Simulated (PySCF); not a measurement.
Here is a job for PySCF.
```python
from pyscf import gto, scf, dft, tdscf

mol = gto.M(
    atom='''
C    -0.00000000   -0.00000000   -0.59337256
N     0.00000000    0.00000000    0.50860505
''',
    basis='aug-cc-pvdz',
    charge=1,
    verbose=4,
)

mf = dft.RKS(mol)
mf.xc = 'blyp'
mf.kernel()
td = mf.TDA()
td.nstates = 5
td.kernel()
td.analyze()
```

Task: Estimate the number of basis functions that PySCF with BLYP/aug-cc-pVDZ, TDA returns for this input.

Result: 46

Task: What lowest excitation energy found does BLYP/aug-cc-pVDZ, TDA give?

Result: 0.99 eV

Task: Give the total energy at the level BLYP/aug-cc-pVDZ, TDA.

Result: -92.1597 Eh

Task: Estimate the excitation energies found that BLYP/aug-cc-pVDZ, TDA returns for this input.

Result: 0.99, 0.99, 5.24, 9.59, 9.80 eV

Task: Give the nuclear repulsion energy at the level BLYP/aug-cc-pVDZ, TDA.

Result: 20.1687 Eh
